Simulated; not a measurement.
Gas-phase electronic energies from the program, PBE0-D4/def2-TZVP geometries. CCSD(T)/CBS adds triple-zeta CCSD(T) − MP2 to the extrapolated MP2 energy (def2 sets, frozen cores). Functionals use def2-TZVPP. B3LYP here is the variant with VWN-RPA as its local correlation; programs differ in this. Elements past krypton have def2 core potentials. For I outer-core shells are correlated without core-valence functions, which leaves a few kJ/mol of doubt a bond. One conformer a species, not always the lowest.

Consider the formal exchange of groups at a C–N bond: `CN=C(O)O` + `C=C(C)I` → `C/C=C(\C)I` + `N=C(O)O`.

```csv
level,ΔE (kJ/mol)
r2SCAN-D4,-33.0
B3LYP-D4,-32.0
PBE0,-33.5
HF/CBS(def2),-31.3
```

Question: What does CCSD(T)/CBS give? (Best estimate.)

Answer: the program gave: -34.2 kJ/mol. The listed levels differ from it by 1.2, 2.2, 0.7, 2.9 kJ/mol.

Largest T1 diagnostic among the species: 0.013.

CCSD(T)/CBS has its own doubt, a few kJ/mol and more with outer-core shells, so smaller differences from it don't rank the levels.

Wall-clock times of runs on species here (7 to 12 atoms): PBE0-D4/def2-TZVPP single point (4 runs), 1.5 to 4.2 s each; PBE0-D4/def2-TZVP vibrational analysis (2 runs), 47 s to 3.1 min each. They ran on 2 to 4 threads of various AMD EPYC and Arm Neoverse processors. The hosts were shared, so the times are rough. The program was a development build.
